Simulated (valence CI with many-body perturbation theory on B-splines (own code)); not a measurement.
Results of a calculation; reference values are marked as such.
## Sensitivity of CI+MBPT for Db XLI

Method: valence CI with perturbative core correlation (CI+MBPT): five valence electrons over a frozen Dirac-Fock core [Kr] 4d10 4f14, radial functions for each j: 6 s, 6 p, 5 d, 3 f, 1 g, with the one-electron correlation potential Σ1, the two-electron term Σ2, the three-electron term Σ3, Breit, model QED; selected CI, second order for the rest, scaled by the run's own slope (own B-spline code, finite nucleus).

The last digits are not significant, and no measured levels were compared; by estimate large intervals hold to a few tenths of a per cent, small ones and those within an open d or f shell to about a per cent. The list stops below the first excitations out of the core. The start configuration was taken from a lighter ion of the sequence.

The reference run has the lowest level (5s^2 5p1/2^2 5p3/2) J=3/2 and an ionisation energy of 1519.26 eV. Its largest variational space holds 10000 state functions.

Levels are named by their leading jj configuration (3d3/2^4 stands for four electrons in 3d with j = 3/2), which in mixed levels can hold well under half, so a name can repeat and another be missing.

Changed runs:
A. averaging of valence orbitals over low configurations on → off
B. box radius (bohr) 3.6421 → 2.56
C. factor on the speed of light 1 → 100; QED terms on → off
D. start configuration 5s2 5p3 → 5s2 6p3 (bad on purpose)

Excitation energies of the reference run in cm⁻¹, and shifts in cm⁻¹:

| Level | Reference | A | B |
| --- | --- | --- | --- |
| (5s^2 5p1/2^2 5d3/2) J=3/2 | 1180490 | +18 | +1.9 |
| (5s^2 5p1/2 5p3/2^2) J=3/2 | 1344150 | +19 | +3.0 |
| (5s^2 5p1/2 5p3/2^2) J=5/2 | 1376910 | +12 | +2.8 |
| (5s^2 5p1/2 5p3/2^2) J=1/2 | 1420940 | -0.7 | +2.7 |
| (5s^2 5p1/2^2 5d5/2) J=5/2 | 1465460 | +17 | +2.3 |
| (5s 5p1/2^2 5p3/2^2) J=5/2 | 2120950 | +28 | +4.4 |
| (5s 5p1/2^2 5p3/2^2) J=1/2 | 2215900 | +8.4 | +4.1 |
| (5s 5p1/2^2 5p3/2^2) J=3/2 | 2223350 | +8.8 | +4.0 |
| Ionisation energy (eV) | 1519.26 | +0.0056 | +0.0011 |

Run C ends with another lowest level, (5s^2 5p1/2 5p3/2^2) J=3/2, and an ionisation energy of 1493.32 eV.

Run D: It gave no result: the start configuration must fill the lowest shells above the core. The program said: "6p is not the lowest shell of its kind above the core".

Cost: 4 of the runs behind this needed 41 to 47 s of wall time each, on one thread of AMD EPYC 9R45 (Zen 5). The hosts were shared with other jobs, which can slow a run.
